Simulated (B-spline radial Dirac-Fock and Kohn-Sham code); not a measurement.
The L2-M23M23 Auger spectrum of No¹⁴⁺

System: the No¹⁴⁺ ion, [Xe] 4f14 5d10 5f7 6s2 6p1.

These are calculated numbers from an atomic code on a B-spline grid; the model is multi-electron Dirac-Fock with separately optimised hole states, Breit and Lamb-shift corrections added in first order. The two-hole levels come from diagonalising the Coulomb interaction among the jj configurations; intensities are independent-particle Coulomb rates. Kinetic energies are from the vacuum level. Correlation energy is missing from these numbers. Open outer shells are spectators and are not coupled to the holes.

```csv
kinetic energy (eV),J,leading jj holes (weight),leading LS term (weight),intensity (%)
13345.0,0,M2M2 (1.00),³P0 (0.66),31.0
14890.5,2,M2M3 (1.00),¹D2 (0.67),46.5
14904.2,1,M2M3 (1.00),³P1 (1.00),21.6
16405.4,0,M3M3 (1.00),¹S0 (0.66),0.5
16433.4,2,M3M3 (1.00),³P2 (0.67),0.4
```

The strongest line, by its leading LS label ¹D2, lies at 14890.5 eV. The mean weight of the leading component is 1.00 in jj and 0.73 in LS coupling, so jj labels describe these levels better.
